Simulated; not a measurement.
Isoelectronic series with 79 electrons, all held in the configuration [Xe] 4f14 5d10 6s1, which need not be the ground one along the series. Method: scalar-relativistic Kohn-Sham, BLYP, spin-polarised, spherical densities, finite nucleus; open shells are filled with parallel spins first (spin-orbit coupling, left out, can overturn this in heavy ions); Fermi nuclear charge, rms radius of each element as measured or else 0.836 A^(1/3) + 0.57 fm; computed with a radial shooting solver on a logarithmic mesh with Libxc functionals. Total energies (hartree) and orbital eigenvalues (hartree) (* marks an orbital that is empty in some or all of the ions):

| ion | E (hartree) | 6s down* | 6s up | 5d down | 5d up | 5p down |
|---|---|---|---|---|---|---|
| Au | -19008.6340 | -0.20133 | -0.22057 | -0.24315 | -0.25187 | -2.19225 |
| Hg+ | -19618.6142 | -0.52937 | -0.55299 | -0.68124 | -0.69137 | -2.77293 |
| Tl2+ | -20240.7904 | -0.92030 | -0.94758 | -1.20577 | -1.21702 | -3.44679 |
| Pb3+ | -20875.2028 | -1.36475 | -1.39524 | -1.80252 | -1.81476 | -4.19759 |
| Bi4+ | -21521.9821 | -1.85765 | -1.89104 | -2.46352 | -2.47664 | -5.01631 |
| Po5+ | -22181.1884 | -2.39584 | -2.43190 | -3.18369 | -3.19763 | -5.89740 |
| At6+ | -22853.1270 | -2.97723 | -3.01579 | -3.95955 | -3.97426 | -6.83711 |
| Rn7+ | -23537.3744 | -3.60027 | -3.64119 | -4.78861 | -4.80407 | -7.83290 |
| Fr8+ | -24234.8277 | -4.26403 | -4.30720 | -5.66898 | -5.68516 | -8.88282 |
| Ra9+ | -24945.2320 | -4.96770 | -5.01303 | -6.59922 | -6.61611 | -9.98550 |
| Ac10+ | -25669.0526 | -5.71078 | -5.75821 | -7.57819 | -7.59577 | -11.13985 |
| Th11+ | -26405.6430 | -6.49269 | -6.54216 | -8.60499 | -8.62326 | -12.34510 |
| Pa12+ | -27156.4632 | -7.31351 | -7.36497 | -9.67884 | -9.69779 | -13.60052 |
| U13+ | -27919.9764 | -8.17259 | -8.22600 | -10.79918 | -10.81881 | -14.90572 |

Estimate the row of Np14+.

Answer. E (hartree) -28698.5423; 6s down* -9.07049; 6s up -9.12582; 5d down -11.96540; 5d up -11.98571; 5p down -16.26015.

Timing: 15 timed runs behind this took 0.32 to 0.33 s of wall time each (median 0.32 s), on one thread (processor not recorded).
